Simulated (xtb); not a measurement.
H2HfI2, charge +2, singlet, at a GFN2-xTB geometry of the parent state (such geometries of metal compounds can be far from the true shape) (a state made from the parent by changing its charge); GFN1-xTB (xtb 6.7.1).

xtb was given this input:
```
$ xtb mol.xyz --gfn 1 --chrg 2 --uhf 0 --json

# file mol.xyz
5

Hf    -0.76624572    -0.43211545     0.54355670
I     -0.83512750     0.69617279    -2.02826489
I      1.92918833    -0.07918979     1.25216386
H     -1.75409959     0.60253026     1.62053960
H     -1.06143269    -2.19031726     0.37673281
```

The log (banner, timings and long lists left out):

```
   ID    Z sym.   atoms
    1   72 Hf     1
    2   53 I      2, 3
    3    1 H      4, 5

           -------------------------------------------------
          |                Calculation Setup                |
           -------------------------------------------------

           -------------------------------------------------
          |                 G F N 1 - x T B                 |
           -------------------------------------------------

          ...................................................
          :                      SETUP                      :
          :.................................................:
          :  # basis functions                  34          :
          :  # atomic orbitals                  31          :
          :  # shells                           13          :
          :  # electrons                        18          :
          :  # halogen bonds                     0          :
          :  max. iterations                   250          :
          :  Hamiltonian                  GFN1-xTB          :
          :  restarted?                      false          :
          :  GBSA solvation                  false          :
          :  PC potential                    false          :
          :  electronic temp.          300.0000000     K    :
          :  accuracy                    1.0000000          :
          :  -> integral cutoff          0.2500000E+02      :
          :  -> integral neglect         0.1000000E-07      :
          :  -> SCF convergence          0.1000000E-05 Eh   :
          :  -> wf. convergence          0.2000000E-04 e    :
          :  Broyden damping             0.4000000          :
          :  net charge                          2          :
          :  unpaired electrons                  0          :
          ...................................................

 iter      E             dE          RMSdq      gap      omega  full diag
   1     -8.8803107 -0.888031E+01  0.913E+00    0.35       0.0  T
   2     -8.0030807  0.877230E+00  0.126E+01    0.01       1.0  T
   3     -8.8421160 -0.839035E+00  0.629E+00    0.37       1.0  T
   4     -9.0271928 -0.185077E+00  0.260E+00    0.19       1.0  T
   5     -9.0295521 -0.235933E-02  0.244E+00    0.20       1.0  T
   6     -9.0353404 -0.578828E-02  0.214E+00    0.20       1.0  T
   7     -9.0568055 -0.214652E-01  0.150E-01    0.19       1.0  T
   8     -9.0565850  0.220509E-03  0.177E-01    0.18       1.0  T
   9     -9.0568184 -0.233318E-03  0.737E-02    0.18       1.0  T
  10     -9.0568456 -0.272132E-04  0.813E-03    0.19       5.5  T
  11     -9.0568457 -0.969898E-07  0.111E-02    0.19       4.0  T
  12     -9.0568461 -0.392692E-06  0.347E-03    0.19      12.9  T
  13     -9.0568461 -0.598455E-07  0.850E-05    0.19     526.2  T
  14     -9.0568461 -0.288303E-10  0.323E-05    0.19    1385.0  T

   *** convergence criteria satisfied after 14 iterations ***

         :::::::::::::::::::::::::::::::::::::::::::::::::::::
         ::                     SUMMARY                     ::
         :::::::::::::::::::::::::::::::::::::::::::::::::::::
         :: total energy              -9.033545049888 Eh    ::
         :: gradient norm              0.039697787024 Eh/a0 ::
         :: HOMO-LUMO gap              0.185544334238 eV    ::
         ::.................................................::
         :: SCC energy                -9.056846122110 Eh    ::
         :: -> electrostatic           0.503020673792 Eh    ::
         :: repulsion energy           0.025270812342 Eh    ::
         :: dispersion energy         -0.001969740121 Eh    ::
         :: halogen bond corr.         0.000000000000 Eh    ::
         :: add. restraining           0.000000000000 Eh    ::
         :: total charge               2.000000000001 e     ::
         :::::::::::::::::::::::::::::::::::::::::::::::::::::

           -------------------------------------------------
          |                Property Printout                |
           -------------------------------------------------

    * Orbital Energies and Occupations

         #    Occupation            Energy/Eh            Energy/eV
      -------------------------------------------------------------
         1        2.0000           -1.3105978             -35.6632
         2        2.0000           -1.3089060             -35.6171
         3        2.0000           -0.9540448             -25.9609
         4        2.0000           -0.9042958             -24.6071
         5        2.0000           -0.8785585             -23.9068
         6        2.0000           -0.8697153             -23.6662
         7        1.9994           -0.8422676             -22.9193
         8        1.9652           -0.8383615             -22.8130
         9        1.9611           -0.8382533             -22.8100 (HOMO)
        10        0.0742           -0.8314347             -22.6245 (LUMO)
        11                         -0.7307829             -19.8856
        12                         -0.7293128             -19.8456
        13                         -0.7217309             -19.6393
        14                         -0.7165469             -19.4982
        15                         -0.7150529             -19.4576
        16                         -0.5057240             -13.7615
        17                         -0.4873260             -13.2608
        18                         -0.4830213             -13.1437
        19                         -0.4818987             -13.1131
        20                         -0.4757581             -12.9460
       ...                                ...                  ...
        31                          0.2388639               6.4998
      -------------------------------------------------------------
                  HL-Gap            0.0068186 Eh            0.1855 eV
             Fermi-level           -0.8345282 Eh          -22.7087 eV

  Mulliken/CM5 charges         n(s)   n(p)   n(d)
     1Hf    1.27519  1.32869   0.930  1.560  0.235
     2I     0.32589  0.29031   1.919  4.771 -0.016
     3I     0.32589  0.29031   1.919  4.771 -0.016
     4H     0.03651  0.04535   0.963  0.000  0.000
     5H     0.03651  0.04535   0.963  0.000  0.000

Wiberg/Mayer (AO) data.
largest (>0.10) Wiberg bond orders for each atom

 ---------------------------------------------------------------------------
     #   Z sym  total        # sym  WBO       # sym  WBO       # sym  WBO
 ---------------------------------------------------------------------------
     1  72 Hf   3.618 --     2 I    1.073     3 I    1.073     4 H    0.736
                             5 H    0.736
     2  53 I    1.777 --     1 Hf   1.073     3 I    0.501     5 H    0.102
                             4 H    0.102
     3  53 I    1.777 --     1 Hf   1.073     2 I    0.501     5 H    0.102
                             4 H    0.102
     4   1 H    0.971 --     1 Hf   0.736     2 I    0.102     3 I    0.102
     5   1 H    0.971 --     1 Hf   0.736     2 I    0.102     3 I    0.102
 ---------------------------------------------------------------------------

Topologies differ in total number of bonds
Writing topology from bond orders to xtbtopo.mol

 dipole moment from electron density (au)
     X       Y       Z
  -1.6079  -0.9068   1.1406  total (Debye):    5.515

           -------------------------------------------------
          | TOTAL ENERGY               -9.033545049888 Eh   |
          | GRADIENT NORM               0.039697787024 Eh/α |
          | HOMO-LUMO GAP               0.185544334238 eV   |
           -------------------------------------------------

normal termination of xtb
```
